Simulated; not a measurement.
Reactions of `F[SiH]([SiH3])P`.

Isolated molecules relaxed with PBE0-D4/def2-TZVP; ΔE leaves out vibrations. CBS: MP2 limit from def2 TZ/QZ plus the TZ coupled-cluster correction, frozen cores. This one scheme is used for every species, atoms too. DFT in def2-TZVPP. Open shells (•) are unrestricted, without spin–orbit coupling. Spin–orbit coupling would lower the free atoms: a little for F, Si. One conformer a species, not always the lowest.

```tsv
reaction	r2SCAN-D4 (kJ/mol)	MP2/CBS(def2) (kJ/mol)	CCSD(T)/CBS(def2) (kJ/mol)
`F[SiH]([SiH3])P` + HCl → `F[SiH]([SiH3])Cl` + PH₃	-81	-85	-81
`F[SiH]([SiH3])P` + CH₃OH → `CO[SiH](F)[SiH3]` + PH₃	-84	-89	-88
`F[SiH]([SiH3])P` + dimethylamine → `CN(C)P` + `F[SiH2][SiH3]`	48	37	41
`F[SiH]([SiH3])P` + H₂O → `O[SiH](F)[SiH3]` + PH₃	-82	-82	-82
`F[SiH]([SiH3])P` → `[SiH3]P` + `F[SiH]`	223	212	200
`F[SiH]([SiH3])P` + `O[SiH2]O` → `O[SiH2]OP` + `F[SiH2][SiH3]`	47	43	41
`F[SiH]([SiH3])P` → F• + 6 H• + P• + 2 Si•	3030	3024	3037
`F[SiH]([SiH3])P` + disiloxane → `[SiH3]O[SiH2][SiH3]` + `F[SiH2]P`	4	5	4
`F[SiH]([SiH3])P` + H–F → `F[SiH](F)[SiH3]` + PH₃	-123	-119	-121
`F[SiH]([SiH3])P` + `OB(O)[SiH3]` → `OB([SiH3])O[SiH3]` + `F[SiH2]P`	-93	-108	-101
```

Largest T1 diagnostic: 0.015, for `F[SiH]`.

Wall-clock times of runs on species here (2 to 12 atoms): PBE0-D4/def2-TZVPP single point (22 runs), 0.15 to 4.7 s each; PBE0-D4/def2-TZVP vibrational analysis (21 runs), 0.8 s to 5 min each. They ran on 2 to 4 threads of Arm Neoverse V1 or Arm Neoverse V2 (where recorded). Some hosts were shared with other jobs. The program was a development build.
